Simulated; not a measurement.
`CC1=CC(=O)OC1=O` + `C/N=C\N` → `C/N=C/NC` + `O=C1C=CC(=O)O1` at 600 K and 1 bar (substitution at a C–C bond).

Computed with an electronic-structure code on PBE0-D4/def2-TZVP structures; ΔE is electronic, products minus reactants. CBS: MP2 limit from def2 TZ/QZ plus the TZ coupled-cluster correction, frozen cores. Double bonds are as drawn, so ΔE can hold a change between cis and trans. One conformer a species, not always the lowest.

```tsv
species	CCSD(T)/CBS energy (Eh)	H − E (kJ/mol)	S (J/(mol·K))
`CC1=CC(=O)OC1=O`	-418.18662	285.4	444.2
`C/N=C\N`	-189.09797	273.5	362.2
`C/N=C/NC`	-228.35220	359.8	415.0
`O=C1C=CC(=O)O1`	-378.91578	198.3	380.9
```

H − E and S are ideal-gas, rigid-rotor, harmonic terms from PBE0-D4/def2-TZVP, for one conformer and one mirror image of each species. 1 Eh = 2625.50 kJ/mol, R = 8.31446 J/(mol·K).

Question: By hand: ΔE, ΔH, ΔS and ΔG.

Answer: ΔE = (-228.35220) + (-378.91578) − (-418.18662) − (-189.09797) = 0.01661 Eh = 43.6 kJ/mol. Δ(H − E) = 359.8 + 198.3 − 285.4 − 273.5 = -0.8, so ΔH = 42.8 kJ/mol. ΔS = 415.0 + 380.9 − 444.2 − 362.2 = -10.5 J/(mol·K). ΔG = 42.8 − 600 × (-10.5)/1000 = 49.1 kJ/mol.

Question: By hand: the equilibrium constant, and the temperature at which ΔG would vanish if ΔH and ΔS stayed fixed.

Answer: log₁₀ K = −ΔG/(RT ln 10) = -4.3. ΔH and −TΔS have one sign here, so there is no such temperature.

The number of gas molecules stays the same, so ΔS is small and ΔH decides. A doubt of 5 kJ/mol in ΔE shifts log₁₀ K by 0.4 here. Other conformers and mirror images would add mixing entropy, several J/(mol·K) or more a flexible species. These are equilibria of isolated gas molecules and say nothing of rates. Largest T1 diagnostic: 0.017 (customary marks: 0.02 for closed shells, 0.045 for open ones).

ΔS is within the doubt of such terms, so its sign, and with it that verdict, could turn.

Wall times of runs on species here (9 to 13 atoms): PBE0-D4/def2-TZVP relaxation (4 runs), 16 to 39 s each on 2 to 4 threads, plus one NVIDIA H100 GPU for one of the runs; PBE0-D4/def2-TZVP vibrational analysis (4 runs), 95 s to 3.6 min each on 2 to 4 threads, plus one NVIDIA H100 GPU for one of the runs. They ran on various AMD EPYC, Arm Neoverse and Intel Xeon processors. The hosts and some GPUs were shared, so the times are rough. The program was a development build.
